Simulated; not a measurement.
Reactions of C2H5FSZn (`[CH3][Zn][CH](F)S`).

Gas-phase electronic energies from the program, PBE0-D4/def2-TZVP geometries. CCSD(T)/CBS adds triple-zeta CCSD(T) − MP2 to the extrapolated MP2 energy (def2 sets, frozen cores). This one scheme is used for every species. Functionals use def2-TZVPP. Scalar relativity is left out up to krypton. One conformer a species, not always the lowest.

| reaction | CCSD(T)/CBS(def2) (kJ/mol) |
| --- | --- |
| `[CH3][Zn][CH](F)S` + H₂ → `[CH3][Zn][CH2]S` + H–F | -113 |
| `[CH3][Zn][CH](F)S` + `N=CO` → `[CH3][Zn][O]C=N` + `FCS` | ? |
| `[CH3][Zn][CH](F)S` + `F[SiH2]CS` → `[CH3][Zn][CH2]S` + `F[SiH2]C(F)S` | 10 |
| `[CH3][Zn][CH](F)S` + `C[Si](C)(C)O` → `[CH3][Zn][O][Si](C)(C)C` + `FCS` | -99 |
| `[CH3][Zn][CH](F)S` + H₂ → `[CH3][Zn][CH2]F` + H₂S | ? |
| `[CH3][Zn][CH](F)S` + H₂ → `[CH3][ZnH]` + `FCS` | -38 |
| `[CH3][Zn][CH](F)S` + `CNC` → `[CH3][Zn][N](C)C` + `FCS` | -33 |
| `[CH3][Zn][CH](F)S` + CH₃OH → `C[O][Zn][CH3]` + `FCS` | ? |
| `[CH3][Zn][CH](F)S` + `C#CO` → `C#C[O][Zn][CH3]` + `FCS` | -111 |
| `[CH3][Zn][CH](F)S` + `C=CC` → `C=CCC(F)S` + `[CH3][ZnH]` | 8 |

Task: Fill in the missing values. (An estimate is asked.)

Result: the program gave: `[CH3][Zn][CH](F)S` + `N=CO` → `[CH3][Zn][O]C=N` + `FCS`: -73.9 kJ/mol; `[CH3][Zn][CH](F)S` + H₂ → `[CH3][Zn][CH2]F` + H₂S: -48.8 kJ/mol; `[CH3][Zn][CH](F)S` + CH₃OH → `C[O][Zn][CH3]` + `FCS`: -64.3 kJ/mol.

Largest T1 diagnostic: 0.016, for `[CH3][Zn][O]C=N`.

Wall-clock times of runs on species here (2 to 19 atoms): PBE0-D4/def2-TZVPP single point (22 runs), 0.05 to 9 s each on 2 to 4 threads, plus one NVIDIA H100 GPU for 2 of the runs; PBE0-D4/def2-TZVP vibrational analysis (17 runs), 0.15 s to 2.9 min each on 2 to 4 threads, plus one NVIDIA H100 GPU for 4 of the runs. They ran on various AMD EPYC, Arm Neoverse and Intel Xeon processors (where recorded). Some hosts and some GPUs were shared, and the program was a development build.
